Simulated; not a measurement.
`NC(=O)S` and `BC(N)=O` differ in one atom or group.

PBE0-D4/def2-TZVP geometries, multiplicity 1. Each molecule was computed in one conformer, which needn't be the lowest.

```json
{"property": "LUMO energy (ωB97M-V/def2-TZVPP) / eV", "`NC(=O)S`": "1.68"}
{"property": "HOMO–LUMO gap (PBE0/def2-TZVPP) / eV", "`NC(=O)S`": "7.67"}
{"property": "HOMO–LUMO gap (PBE/def2-TZVPP) / eV", "`NC(=O)S`": "5.40"}
{"property": "HOMO energy (B3LYP/def2-TZVPP) / eV", "`NC(=O)S`": "-7.50"}
{"property": "vertical ionisation energy (CCSD(T)/CBS(def2)) / eV", "`NC(=O)S`": "10.56"}
{"property": "size of the dipole moment (ωB97M-V/def2-TZVPP) / D", "`NC(=O)S`": "4.31"}
```

**Question.** What does the change do to each property? (Best estimate.)

**Answer.** Computed: 
```json
{"property": "LUMO energy (ωB97M-V/def2-TZVPP) / eV", "`BC(N)=O`": "1.84", "shift": "0.16"}
{"property": "HOMO–LUMO gap (PBE0/def2-TZVPP) / eV", "`BC(N)=O`": "8.19", "shift": "0.52"}
{"property": "HOMO–LUMO gap (PBE/def2-TZVPP) / eV", "`BC(N)=O`": "5.64", "shift": "0.24"}
{"property": "HOMO energy (B3LYP/def2-TZVPP) / eV", "`BC(N)=O`": "-7.96", "shift": "-0.46"}
{"property": "vertical ionisation energy (CCSD(T)/CBS(def2)) / eV", "`BC(N)=O`": "10.80", "shift": "0.24"}
{"property": "size of the dipole moment (ωB97M-V/def2-TZVPP) / D", "`BC(N)=O`": "4.67", "shift": "0.36"}
```

With PBE0 the HOMO falls by 0.43 eV and the LUMO rises by 0.08 eV, so the gap widens by about 0.51 eV. PBE moves the HOMO by -0.36 eV and ωB97M-V by -0.58 eV. The zero-point energy changes by 32.6 kJ/mol with +3 modes. Dipoles are sizes alone; their direction can turn.

B3LYP here is the variant with VWN-RPA as its local correlation; programs differ in this.

Positive LUMOs are unbound, so they and the gaps depend on the basis.

Wall-clock times of runs on species here (7 to 8 atoms): PBE0-D4/def2-TZVPP single point (2 runs), 0.85 to 2.1 s each; B97M-V/def2-TZVPP single point (2 runs), 2.3 to 6.5 s each; wB97M-V/def2-TZVPP single point (2 runs), 2.8 to 7 s each; PBE0-D4/def2-TZVP relaxation (2 runs), 8 to 20 s each; CCSD(T)/def2-TZVPP single point (2 runs), 13 to 36 s each; PBE0-D4/def2-TZVP vibrational analysis (2 runs), 34 to 62 s each. They ran on 2 threads of AMD EPYC 9R45 or Arm Neoverse V2. The hosts were shared, and the program was a development build.
